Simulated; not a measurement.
Relaxation of CH₂ClIO (6 atoms, charge 0, multiplicity 1), to a largest force component of 0.02 eV/Å in at most 40 steps.

Computed with RKS PBE0/def2-SVP.

```xyz
6
Properties=species:S:1:pos:R:3
O 0.241 0.994 -0.543
C -0.374 -0.064 0.131
Cl 0.554 -0.317 1.584
I -0.132 -1.736 -1.087
H 1.151 0.863 -0.546
H -1.398 0.196 0.415
```

Problem. Where does it end, and by what steps?

Solution. It converged. After 6 steps the energy has fallen by 0.447 eV; Cl3 moved furthest, 0.13 Å.

```csv
step,energy less start (eV),largest force component (eV/Å),accepted
0,0.0000,4.179,yes
1,-0.3772,1.617,yes
2,-0.4213,1.076,yes
3,-0.4419,0.314,yes
4,-0.4435,0.201,yes
5,-0.4462,0.063,yes
6,-0.4467,0.015,yes
```

```xyz
6
Properties=species:S:1:pos:R:3
O 0.218 1.061 -0.482
C -0.284 -0.012 0.146
Cl 0.516 -0.352 1.706
I -0.218 -1.833 -1.112
H 1.163 0.929 -0.644
H -1.351 0.144 0.340
```

Whether the end is a true minimum wasn't checked by a vibrational analysis.

Run time: 18 s on 1 thread of Arm Neoverse V2, on a shared host, peak memory 0.16 GiB.
